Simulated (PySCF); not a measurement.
Species: Ga(TeMe2)Me3, C5H15GaTe.
Bonds: Ga1–Te2, Ga1–C11, Ga1–C15, Ga1–C19, Te2–C3, Te2–C4. Hydrogens: H5, H6, H7 on C3; H8, H9, H10 on C4; H12, H13, H14 on C11; H16, H17, H18 on C15; H20, H21, H22 on C19.

Method: PySCF 2.14.0, PBE0-D3(BJ)/def2-SVP geometry optimisation, gas phase, def2 core potentials past Kr.

(1) How far are the bound atoms from Ga1?

(2) List the angles at Ga1.

(3) Describe the arrangement about Ga1 in numbers.

(4) How far are the bound atoms from Te2?

(5) List the angles at Te2.

(6) What is the shape at Te2?

(7) What are the other bond lengths?

(8) What are the rotational constants (commonest isotopes, rigid rotor)?

Results:

(1) 4 atoms: C15 1.991 Å, C19 1.994 Å, C11 1.997 Å, Te2 2.871 Å. The nearest atom not counted as bound is H12, at 2.57 Å (others tie with it).

(2) 
| angle | degrees | distance of the outer atoms (Å) |
| --- | --- | --- |
| C15–Ga1–C19 | 118.8 | 3.43 |
| C11–Ga1–C15 | 117.7 | 3.41 |
| C11–Ga1–C19 | 117.2 | 3.41 |
| Te2–Ga1–C15 | 99.2 | 3.75 |
| Te2–Ga1–C11 | 99.2 | 3.75 |
| Te2–Ga1–C19 | 96.8 | 3.68 |

(3) Angles from 96.8° to 118.8°; τ4 = (360° − α − β)/141° = 0.88 with α and β the two widest (0 for a square, 1 for a tetrahedron).

(4) 3 atoms: C4 2.145 Å, C3 2.145 Å, Ga1 2.871 Å. The nearest atom not counted as bound is H7, at 2.68 Å (others tie with it).

(5) 
```json
{"angle": "Ga1–Te2–C3", "degrees": "96.7", "distance of the outer atoms (Å)": "3.78"}
{"angle": "C3–Te2–C4", "degrees": "94.9", "distance of the outer atoms (Å)": "3.16"}
{"angle": "Ga1–Te2–C4", "degrees": "94.5", "distance of the outer atoms (Å)": "3.72"}
```

(6) Pyramidal: angles 96.7°, 94.9° and 94.5°, sum 286.2°, 1.21 Å off the plane of its three neighbours.

(7) C3–H5 and 5 like bonds 1.097 Å; C11–H12 and 8 like bonds 1.102 Å.

(8) A = 1530, B = 646.2, C = 621.9 MHz: a near-prolate asymmetric top.

Point group: C1 (no symmetry element, even within 0.4 Å). Charge 0, singlet. Not checked by PBE0-D3(BJ)/def2-SVP frequencies.

On an Arm Neoverse V1 with one thread, shared host, this took 6.4 min wall and 0.98 GiB of memory at its peak. That covers the optimisation of the geometry.
